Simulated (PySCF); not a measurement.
# `[SiH2](C#C)[GeH3]`, C2H6GeSi

Molfile (atoms numbered from 1):
```
C2H6GeSi
     RDKit          3D

 10  9  0  0  0  0  0  0  0  0999 V2000
    2.5478   -1.0344    0.1022 C   0  0  0  0  0  0  0  0  0  0  0  0
    1.6672   -0.2153    0.1100 C   0  0  0  0  0  0  0  0  0  0  0  0
    0.2701    0.9958    0.1162 Si  0  0  0  0  0  4  0  0  0  0  0  0
   -1.7339   -0.1768   -0.1597 Ge  0  0  0  0  0  4  0  0  0  0  0  0
    3.3247   -1.7447    0.0964 H   0  0  0  0  0  0  0  0  0  0  0  0
    0.3025    1.7089    1.3986 H   0  0  0  0  0  0  0  0  0  0  0  0
    0.4934    1.9424   -0.9830 H   0  0  0  0  0  0  0  0  0  0  0  0
   -2.9651    0.6843   -0.1749 H   0  0  0  0  0  0  0  0  0  0  0  0
   -1.8551   -0.9650   -1.4306 H   0  0  0  0  0  0  0  0  0  0  0  0
   -2.0425   -1.1905    0.9023 H   0  0  0  0  0  0  0  0  0  0  0  0
  1  2  3  0
  2  3  1  0
  3  4  1  0
  1  5  1  0
  3  6  1  0
  3  7  1  0
  4  8  1  0
  4  9  1  0
  4 10  1  0
M  END
```

Theory: GIAO B97-2/pcSseg-1 magnetisability, rotational g tensor and spin-rotation constants, non-relativistic, gas phase (PySCF 2.14.0). Geometry: GFN2-xTB.

The calculation is non-relativistic, which matters for the atoms heavier than Zn.

Problem. Give the nuclear spin-rotation constants along the inertial axes (H = +C I·J) beside the isotropic shieldings.

Solution. Rotational constants 8.1431, 1.5258, 1.3233 GHz. A star marks the isotopologue with that one atom substituted, in its own axes.
```tsv
atom	isotope	Caa (kHz)	Cbb (kHz)	Ccc (kHz)	mean (kHz)	σ (ppm)
H5	1H	-0.334	-0.086	-0.150	-0.190	29.8
H6	1H	-0.758	-0.076	-0.001	-0.278	27.4
H7	1H	-0.758	-0.076	-0.001	-0.279	27.4
H8	1H	-0.057	-0.092	-0.133	-0.094	28.7
H9	1H	-0.750	-0.076	-0.032	-0.286	28.6
H10	1H	-0.750	-0.076	-0.032	-0.286	28.6
C1	13C*	1.519	0.368	0.498	0.795	82.7
C2	13C*	1.263	0.301	0.472	0.679	106.4
Si3	29Si*	-4.081	-0.778	-0.699	-1.853	447.3
Ge4	73Ge*	-1.819	-0.353	-0.306	-0.826	1686.7
```
For the geometry as given, no vibrational averaging.

Problem. How do the rotational constants and the g tensor change when H5, H6, H7, H8, H9, H10 are replaced by deuterium?

Solution. Constants 6.2906, 1.3889, 1.1991 GHz; g -0.0303, -0.0072, -0.0066, against -0.0392, -0.0079, -0.0073 before.

Cost: the PySCF run behind this (10 atoms in its input) took 16 s (wall time) on one thread of Arm Neoverse V1, with a peak memory of 0.61 GiB. The host was shared with other jobs.
